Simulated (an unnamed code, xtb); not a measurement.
Isomers of C4H5FN2Si in order of energy

3 gas-phase structures of C4H5FN2Si, from a drawn sample of its isomers (lower ones may exist). Each was relaxed with GFN2-xTB; where two conformers were screened, the lower at r2SCAN-D4/def2-SVP is listed:

A. `N#C[C@@H]1[SiH2]N=C[C@H]1F`, a singlet
B. `C=N[Si@H](F)/C=C\C#N`, a singlet
C. `Fc1cnc([SiH3])nc1`, a singlet

Q: Make a reasoned guess at their ranking by r2SCAN-D4/def2-SVP single-point energy.

A: Calculated order at r2SCAN-D4/def2-SVP: B (0.0), C (21.1), A (27.1) kcal/mol.

Energies above the lowest of each column, in kcal/mol; the last columns are at PBE-D3(BJ)/def2-SVP geometries:

```tsv
structure	GFN2-xTB	HF/STO-3G	r2SCAN-D4/def2-SVP	PBE-D3(BJ)/def2-SVP	CCSD(T)/def2-SVP + ΔMP2/def2-TZVPP
B	9.5	30.0	0.0	0.0	0.0
C	0.0	10.5	21.1	17.8	42.8
A	16.5	0.0	27.1	24.2	33.2
```

CCSD(T)/def2-SVP + ΔMP2/def2-TZVPP puts B lowest; GFN2-xTB picks C, HF/STO-3G picks A. CCSD(T)/def2-SVP + ΔMP2/def2-TZVPP orders those it was run on as B (0.0), A (33.2), C (42.8) kcal/mol. Flexible structures stand in one conformer each, not always the lowest. C keeps a small imaginary mode. The ΔMP2 step shifts differences by up to 7.8 kcal/mol, which makes them less sure. ΔMP2 is the change of the MP2 energy from the smaller to the larger basis.

Programs: unnamed code, xtb 6.7.1.

Wall times with 13 atoms in the input: unnamed code (15 runs), 0.2 to 35 s each. They ran on 4 threads of Arm Neoverse V1. Each time covers all that its run computed. The hosts were shared, so the times are rough. The unnamed code was a development build.
